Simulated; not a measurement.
`CS[SiH2][SeH]` + PH₃ → `P[SiH2][SeH]` + CH₃SH  (ligand exchange at the Si–S bond)

Isolated molecules relaxed with PBE0-D4/def2-TZVP; ΔE leaves out vibrations. CBS: MP2 limit from def2 TZ/QZ plus the TZ coupled-cluster correction, frozen cores. This one scheme is used for every species. DFT in def2-TZVPP. For Se outer-core shells are correlated without core-valence functions, which leaves a few kJ/mol of doubt a bond. Scalar relativity is left out up to krypton. One conformer a species, not always the lowest.

```
             level  ΔE (kJ/mol)  difference from CCSD(T)/CBS
            PBE-D4         37.0                         -3.4
           ωB97M-V         41.6                          1.2
            B2PLYP         39.7                         -0.7
               PBE         34.3                         -6.1
              PBE0         34.7                         -5.7
     HF/def2-TZVPP         38.7                         -1.7
     HF/def2-QZVPP         38.3                         -2.1
    MP2/def2-QZVPP         44.1                          3.7
SCS-MP2/def2-QZVPP         42.7                          2.3
     MP2/CBS(def2)         44.6                          4.2
       CCSD(T)/CBS         40.4                            0
```

Largest T1 diagnostic among the species: 0.013.

The D4 term adds +4.2 kJ/mol with B3LYP and +2.5 kJ/mol with PBE0; it sums over pairs of atoms, weighted by their polarisabilities, and B3LYP, whose exchange is more repulsive, gets the larger term.

B3LYP here is the variant with VWN-RPA as its local correlation; programs differ in this.

CCSD(T)/CBS has its own doubt, a few kJ/mol and more with outer-core shells, so smaller differences from it don't rank the levels.

Wall times of runs on species here (4 to 10 atoms): PBE-D4/def2-TZVPP single point (4 runs), 0.4 to 3.4 s each; PBE0-D4/def2-TZVPP single point (4 runs), 0.35 to 4.5 s each; wB97M-V/def2-TZVPP single point (4 runs), 1.1 to 17 s each; CCSD(T)/def2-QZVPP single point (2 runs), 10 to 14 s each; PBE0-D4/def2-TZVP relaxation (4 runs), 2.5 to 89 s each; CCSD(T)/def2-TZVPP single point (4 runs), 1 s to 3.1 min each. They ran on 2 to 4 threads of Arm Neoverse V1 or Intel Xeon 6975P-C (where recorded). Some hosts were shared, and the program was a development build.
